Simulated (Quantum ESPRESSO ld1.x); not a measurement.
Values are calculated unless marked as measured or tabulated.
Cf LXXXIII, 16 electrons, occupied as [Ne] 3s2 3p4. Code: ld1.x of Quantum ESPRESSO 7.5. Model: scalar-relativistic Kohn-Sham, revPBE, spin-unpolarised, spherical densities, point nucleus.

Unscreened Slater integrals over Kohn-Sham orbitals (hartree).

\begin{tabular}{lr}
integral & value \\ \hline
F0(3p,3p) & 6.9434 \\
F2(3p,3p) & 3.4417 \\
F0(3p,3s) & 7.0097 \\
G1(3p,3s) & 4.5542 \\
F0(3p,2p) & 9.2062 \\
F2(3p,2p) & 2.3974 \\
G0(3p,2p) & 0.97901 \\
G2(3p,2p) & 1.0833 \\
F0(3p,2s) & 9.0656 \\
G1(3p,2s) & 0.79025 \\
F0(3s,3s) & 7.0960 \\
F0(3s,2p) & 9.2361 \\
G1(3s,2p) & 1.0017 \\
F0(3s,2s) & 9.1661 \\
G0(3s,2s) & 0.81865 \\
F0(2p,2p) & 18.694 \\
F2(2p,2p) & 8.7612 \\
F0(2p,2s) & 18.000 \\
G1(2p,2s) & 10.561 \\
F0(2s,2s) & 17.639 \\
\end{tabular}

Derived for the open shells (J is the average intra-shell exchange parameter used in DFT+U). 3p: J = F2/5 = 0.6883 hartree.

Cost: the calculation behind this took 0.76 s (wall time) on one thread of Intel Xeon at 2.6 GHz. The host was shared with other jobs.
